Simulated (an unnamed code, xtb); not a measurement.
One start, two levels: GeF3(OH), start shape: square planar, trans F/F, F/O.

```xyz
6

Ge    -0.4069    -0.0304    -0.0013
F     -0.4967     1.2217    -1.1505
F     -2.0230     0.2629     0.4445
F     -0.3171    -1.2824     1.1480
O      1.2914    -0.3385    -0.4697
H      1.9523     0.1668     0.0291
```
Charge 0, spin multiplicity 1.

With GFN2-xTB as run in xtb 6.7.1 the first stationary point (minimum) lies 32.9 kcal/mol below the start; the intended bonds are there, in a shape that is tetrahedral; point group Cs.

What does B3LYP (VWN5)/def2-TZVP, restricted as run in the unnamed code give from the same start?

The same connectivity: the first stationary point (first-order saddle, 80i cm⁻¹; Cs, tetrahedral, probably held by the symmetry of the start) lies 53.0 kcal/mol below the start; after following the imaginary mode down by a further 0.10 kcal/mol, the intended bonds are there, in a shape that is tetrahedral; point group Cs.
Bond lengths (Å): Ge1–F2 1.705, Ge1–F3 1.714, Ge1–F4 1.714, Ge1–O5 1.739, O5–H6 0.965; angles (°): F2–Ge1–F3 108.5, F2–Ge1–F4 108.5, F2–Ge1–O5 107.9, F3–Ge1–F4 106.3, F3–Ge1–O5 112.8, F4–Ge1–O5 112.8, Ge1–O5–H6 114.1.  Bonds are judged by distance (1.2 times the sum of covalent radii, 1.32 for bridging hydrogen, 1.5 where pieces are held stiffly; atoms across a flat four-ring of two O, N, S or halogen bridges, and doubly bridged s-block atoms, are not joined).
